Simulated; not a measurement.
CHCl, SMILES `[CH]Cl` (excited triplet) (charge 0, multiplicity 3). This triplet is an excited state, 0.28 eV above the relaxed singlet at the level composite: frozen-core CCSD(T) with HF/cc-pVQZ and the correlation energy extrapolated as X^-3 from cc-pVTZ and cc-pVQZ, plus CCSDT(Q) minus CCSD(T) in cc-pVDZ.

Cartesian coordinates (Å):
SMILES: Cl[CH]
```xyz
3

C     -0.2399     0.3656     0.0000
Cl     1.3449    -0.0793     0.0000
H     -1.1051    -0.2863     0.0000
```
Charge 0, spin multiplicity 3.

Frozen-core energies in 6-31g from the program at a geometry from PBE0-D3(BJ)/def2-TZVP; the HF reference has <S^2> = 2.02 and the T1 diagnostic is 0.017.

```json
[
 {"level": "HF", "energy (Ha)": "-497.77857"},
 {"level": "MP2", "energy (Ha)": "-497.87090"},
 {"level": "CCSD", "energy (Ha)": "-497.88904"},
 {"level": "CCSD(T)", "energy (Ha)": "-497.89119"}
]
```

### Question
Estimate the energies of CCSDT, CCSDT(Q) and CCSDTQ, and give each level's difference from CCSDTQ.

### Answer

```tsv
level	energy (Ha)	difference from CCSDTQ (mHa)
MP2	-497.87090	20.82
CCSD	-497.88904	2.68
CCSD(T)	-497.89119	0.54
CCSDT	-497.89172	0.00
CCSDT(Q)	-497.89174	-0.01
CCSDTQ	-497.89172	0.00
```
